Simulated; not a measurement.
Coupled-cluster diagnostics for Si3W⁻ (the lowest doublet isomer of a short search).

Geometry of the doublet (PBE0-D4/def2-SVPD):

```xyz
4

W    -0.694   -0.943   -0.336
Si   -1.117    1.292   -0.399
Si    0.420   -0.233    1.536
Si    1.391   -0.116   -0.801
```

In the def2 sets W takes a core potential; there is no spin–orbit coupling. Correlated methods freeze 15 core orbitals; core or outer-core shells of W are correlated, in sets that lack core-valence functions. In CCSD on the charge -1 doublet the largest single amplitude is 0.19, so its Hartree–Fock determinant may place the open shell otherwise than the density functionals do. Another isomer (doublet) lies 0.05 eV lower at r2SCAN-D4/def2-TZVPD.

Geometry of the charge -1 quartet (PBE0-D4/def2-SVPD):

```xyz
4

W     0.466   -0.814   -1.125
Si   -0.019   -1.127    1.124
Si    0.863    1.219    0.271
Si   -1.309    0.722   -0.269
```

**Question.** Estimate the CCSD(T) correlation energy, the shares of MP2 and (T), T1 and the reference's ⟨S²⟩ for: charge -1, doublet, own geometry in def2-TZVPD; charge -1, quartet, own geometry in def2-TZVPD; and the rough time on 4 threads of Arm Neoverse V2 on a shared host.

**Answer.** 
| state | basis | correlation (eV) | MP2 share (%) | (T) share (%) | T1 | ⟨S²⟩ (pure) | wall time | remarks |
| --- | --- | --- | --- | --- | --- | --- | --- | --- |
| charge -1, doublet, own geometry | def2-TZVPD | -21.182 | 93.1 | 7.9 | 0.086 | 2.07 (0.75) | 2.5 min | large T1 (0.086), spin-contaminated (⟨S²⟩ 2.07) |
| charge -1, quartet, own geometry | def2-TZVPD | -19.889 | 89.2 | 7.7 | 0.092 | 5.17 (3.75) | 3 min | large T1 (0.092), spin-contaminated (⟨S²⟩ 5.17) |
Customary marks for T1 are 0.02 (closed shells), 0.045 (open shells) and about 0.05 (3d metals). T1 exceeds 0.02 in 2 of 2 rows and 0.045 in 2; the higher it lies, the less the single-reference result can be trusted.
